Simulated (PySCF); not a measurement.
Static response to an electric field

Species: C5H12OSi.
Structure used (GFN2-xTB), in Å, numbered top down from 1:
```xyz
19
C5H12OSi angstrom
C      2.380    1.774   -0.339
C      1.499    1.093    0.369
C      1.215   -0.363    0.185
C     -0.232   -0.584   -0.287
C     -0.484   -2.046   -0.645
O     -1.102   -0.204    0.745
Si    -2.447    0.687    0.710
H      2.548    2.826   -0.185
H      2.982    1.303   -1.100
H      0.902    1.583    1.126
H      1.899   -0.793   -0.548
H      1.338   -0.885    1.137
H     -0.409    0.041   -1.174
H     -1.514   -2.170   -0.973
H      0.183   -2.364   -1.441
H     -0.323   -2.671    0.230
H     -2.180    2.034    0.194
H     -3.484    0.087   -0.137
H     -2.780    0.661    2.125
```

Level: PBE0/def2-SVPD (PySCF), static field, nuclei fixed, core orbitals frozen in the response. The polarisability tensor in these axes (au):

```
x   99.34  7.90 -7.62
y    7.90 94.08  0.66
z   -7.62  0.66 80.31
```

Question: What are the eigenvalues, a third of the trace, and Δα (Δα² = ½Σ(αi − αj)² over the three pairs)?

Answer: Principal values 76.93, 90.39 and 106.39 au; mean 91.24 au = 13.52 Å³ = 15.04 × 10⁻⁴⁰ C²·m²/J; Δα = 25.54 au (28 % of the mean).

Question: What is the dipole moment, and where does it point?

Answer: (0.15, -0.36, -0.91) D, 0.99 D in size, pointing from the negative to the positive side. Measured along this direction, the outermost atoms are H19 at the negative end and H15 at the positive end.

Question: Traceless (Buckingham) quadrupole moment about the centre of nuclear charge: eigenvalues?

Answer: -2.01, -1.48, 3.49 D·Å. The values depend on the origin, since the dipole doesn't vanish. The electronic extent ⟨r²⟩ about the same centre is 1257 bohr², a root-mean-square distance of 2.35 Å for the 64 electrons.

Question: Orientational against electronic polarisability at 273 K (dilute gas, rigid molecules)?

Answer: In Gaussian units μ²/3kT = 8.61 Å³ against 13.52 Å³, a ratio of 0.64; the Debye molar polarisation (4π/3)N_A(α + μ²/3kT) is 55.8 cm³/mol, leaving out the vibrational part.

Question: Directions of the eigenvectors, and the extent of the frame along each?

Answer: Largest value along (0.83, 0.52, -0.23), where the nuclei span 6.40 Å; middle along (-0.42, 0.83, 0.37), 5.24 Å; least along (0.38, -0.21, 0.90), 3.19 Å. The response follows the extents in order.

Question: Refractivity n − 1 of an ideal gas of it at 400 K and 1 atm, from the electronic α?

Answer: N = p/kT = 1.8347 × 10¹⁹ cm⁻³, so n − 1 = 2π × N × 13.52 × 10⁻²⁴ cm³ = 1559 × 10⁻⁶ at long wavelengths, for an ideal gas.

Question: What depolarisation ratio follows for Rayleigh scattering of linearly polarised light, taking the static tensor?

Answer: ρ = 3Δα²/(45ᾱ² + 4Δα²) = 1957.6/(374617 + 2610.1) = 0.00519.

The structure is a single GFN2-xTB conformer in the gas phase; no vibrational or solvent corrections.

Time and hardware: the TDDFT PBE0/def2-SVPD run behind this (19 atoms in its input) needed 48 s of wall time on one thread of Arm Neoverse V2, with a peak memory of 0.99 GiB. The host was shared with other jobs, which can slow a run.
